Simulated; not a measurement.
All-electron atom: Md IV in [Rn] 5f12.

Calculated with a radial shooting solver on a logarithmic mesh with Libxc functionals: scalar-relativistic Kohn-Sham, PBE, spin-polarised, spherical densities, point nucleus; open shells are filled with parallel spins first (spin-orbit coupling, left out, can overturn this in heavy ions).

Energy parts (eV):
part                       energy
total                  -970147.98
kinetic                1199812.69
electron-nucleus      -2507727.61
Hartree                 353019.86
exchange-correlation    -15252.91

Orbitals (lengths in bohr, moments of r in powers of bohr; r(90%) holds 90 % of the orbital's charge):
[
 {"orbital": "1s down", "occ.": "1", "eigenvalue (eV)": "-146724.1", "<1/r>": "148.2", "<r^4>": "1.158e-07", "r(90%)": "0.0221"},
 {"orbital": "1s up", "occ.": "1", "eigenvalue (eV)": "-146724.1", "<1/r>": "148.2", "<r^4>": "1.158e-07", "r(90%)": "0.0221"},
 {"orbital": "2s up", "occ.": "1", "eigenvalue (eV)": "-28491.81", "<1/r>": "34.91", "<r^4>": "0.00001511", "r(90%)": "0.0776"},
 {"orbital": "2s down", "occ.": "1", "eigenvalue (eV)": "-28491.80", "<1/r>": "34.91", "<r^4>": "0.00001511", "r(90%)": "0.0776"},
 {"orbital": "2p up", "occ.": "3", "eigenvalue (eV)": "-22725.91", "<1/r>": "27.27", "<r^4>": "0.00001547", "r(90%)": "0.0779"},
 {"orbital": "2p down", "occ.": "3", "eigenvalue (eV)": "-22725.90", "<1/r>": "27.27", "<r^4>": "0.00001547", "r(90%)": "0.0779"},
 {"orbital": "3s up", "occ.": "1", "eigenvalue (eV)": "-7421.841", "<1/r>": "12.70", "<r^4>": "0.0005323", "r(90%)": "0.188"},
 {"orbital": "3s down", "occ.": "1", "eigenvalue (eV)": "-7421.535", "<1/r>": "12.70", "<r^4>": "0.0005323", "r(90%)": "0.188"},
 {"orbital": "3p up", "occ.": "3", "eigenvalue (eV)": "-5857.132", "<1/r>": "10.60", "<r^4>": "0.0006939", "r(90%)": "0.202"},
 {"orbital": "3p down", "occ.": "3", "eigenvalue (eV)": "-5856.801", "<1/r>": "10.60", "<r^4>": "0.0006938", "r(90%)": "0.202"},
 {"orbital": "3d up", "occ.": "5", "eigenvalue (eV)": "-4707.333", "<1/r>": "9.712", "<r^4>": "0.0005441", "r(90%)": "0.190"},
 {"orbital": "3d down", "occ.": "5", "eigenvalue (eV)": "-4707.071", "<1/r>": "9.712", "<r^4>": "0.0005441", "r(90%)": "0.190"},
 {"orbital": "4s up", "occ.": "1", "eigenvalue (eV)": "-2010.830", "<1/r>": "5.563", "<r^4>": "0.01028", "r(90%)": "0.392"},
 {"orbital": "4s down", "occ.": "1", "eigenvalue (eV)": "-2010.635", "<1/r>": "5.563", "<r^4>": "0.01028", "r(90%)": "0.392"},
 {"orbital": "4p up", "occ.": "3", "eigenvalue (eV)": "-1502.687", "<1/r>": "4.740", "<r^4>": "0.01517", "r(90%)": "0.433"},
 {"orbital": "4p down", "occ.": "3", "eigenvalue (eV)": "-1502.528", "<1/r>": "4.740", "<r^4>": "0.01517", "r(90%)": "0.433"},
 {"orbital": "4d up", "occ.": "5", "eigenvalue (eV)": "-1064.516", "<1/r>": "4.273", "<r^4>": "0.01860", "r(90%)": "0.457"},
 {"orbital": "4d down", "occ.": "5", "eigenvalue (eV)": "-1064.336", "<1/r>": "4.273", "<r^4>": "0.01859", "r(90%)": "0.457"},
 {"orbital": "4f up", "occ.": "7", "eigenvalue (eV)": "-624.3020", "<1/r>": "3.933", "<r^4>": "0.01867", "r(90%)": "0.459"},
 {"orbital": "4f down", "occ.": "7", "eigenvalue (eV)": "-624.0109", "<1/r>": "3.933", "<r^4>": "0.01865", "r(90%)": "0.459"},
 {"orbital": "5s up", "occ.": "1", "eigenvalue (eV)": "-487.3594", "<1/r>": "2.578", "<r^4>": "0.1655", "r(90%)": "0.782"},
 {"orbital": "5s down", "occ.": "1", "eigenvalue (eV)": "-486.4667", "<1/r>": "2.581", "<r^4>": "0.1651", "r(90%)": "0.781"},
 {"orbital": "5p up", "occ.": "3", "eigenvalue (eV)": "-324.2602", "<1/r>": "2.176", "<r^4>": "0.2850", "r(90%)": "0.897"},
 {"orbital": "5p down", "occ.": "3", "eigenvalue (eV)": "-323.1270", "<1/r>": "2.179", "<r^4>": "0.2844", "r(90%)": "0.896"},
 {"orbital": "5d up", "occ.": "5", "eigenvalue (eV)": "-173.4857", "<1/r>": "1.831", "<r^4>": "0.5430", "r(90%)": "1.06"},
 {"orbital": "5d down", "occ.": "5", "eigenvalue (eV)": "-172.1972", "<1/r>": "1.833", "<r^4>": "0.5427", "r(90%)": "1.06"},
 {"orbital": "6s up", "occ.": "1", "eigenvalue (eV)": "-92.4814", "<1/r>": "1.099", "<r^4>": "3.844", "r(90%)": "1.72"},
 {"orbital": "6s down", "occ.": "1", "eigenvalue (eV)": "-91.4180", "<1/r>": "1.096", "<r^4>": "3.895", "r(90%)": "1.73"},
 {"orbital": "6p up", "occ.": "3", "eigenvalue (eV)": "-54.1985", "<1/r>": "0.8476", "<r^4>": "10.07", "r(90%)": "2.19"},
 {"orbital": "6p down", "occ.": "3", "eigenvalue (eV)": "-53.4700", "<1/r>": "0.8425", "<r^4>": "10.30", "r(90%)": "2.21"},
 {"orbital": "5f up", "occ.": "7", "eigenvalue (eV)": "-36.3570", "<1/r>": "1.287", "<r^4>": "3.288", "r(90%)": "1.63"},
 {"orbital": "5f down", "occ.": "5", "eigenvalue (eV)": "-35.1361", "<1/r>": "1.282", "<r^4>": "3.449", "r(90%)": "1.65"}
]

The highest occupied level is 5f down at -35.136 eV. Spin moment in Bohr magnetons: 2. Summed over all electrons, <r^2> = 47.56 bohr^2, which gives a Langevin (diamagnetic) susceptibility term of -37.7 x 10^-6 cm^3/mol. For comparison, the ionisation energy in NIST's Atomic Spectra Database is 40.0 eV (semi-empirical). In exact Kohn-Sham theory the highest level is minus the ionisation energy, but local and semilocal functionals leave it too shallow, through self-interaction and a potential that decays too fast; potentials with the right tail come closer.

Time and hardware: the run behind this needed 0.39 s on one thread (processor not recorded).
